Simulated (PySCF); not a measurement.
Geometry:
```csv
atom,x (Å),y (Å),z (Å)
Ni1,0.006,-0.008,-0.001
C2,-0.008,-0.019,1.791
S3,-0.014,-0.030,3.332
C4,1.701,-0.017,-0.580
S5,3.161,-0.024,-1.077
C6,-0.814,1.469,-0.600
S7,-1.512,2.743,-1.116
C8,-0.837,-1.463,-0.619
S9,-1.550,-2.721,-1.155
```

Geometry: PBE0-D3(BJ)/def2-SVP; GIAO absolute shieldings from PySCF 2.14.0 with density-fitted response routines, gas phase, non-relativistic, averaged over equivalent atoms.

At B3LYP/pcSseg-1 (pcSseg-2 on Ni) (237 basis functions, 110 s wall time on 1 thread of an Arm Neoverse V2, shared host):
```csv
atoms,σ (ppm)
Ni1,-2711.0
C2/C4/C6/C8,-180.6
S3/S5/S7/S9,56.9
```

Q: What do these become at PBE0/pcSseg-1 (pcSseg-2 on Ni)?

A: 
| atoms | σ at PBE0/pcSseg-1 (pcSseg-2 on Ni) | change |
| --- | --- | --- |
| Ni1 | -2797.9 | -86.9 |
| C2/C4/C6/C8 | -173.5 | +7.1 |
| S3/S5/S7/S9 | 63.6 | +6.7 |

The largest change is at Ni1 (Ni bonded to 4 C). Cost: 237 basis functions, 97 s wall time on 1 thread of an Arm Neoverse V2, shared host.
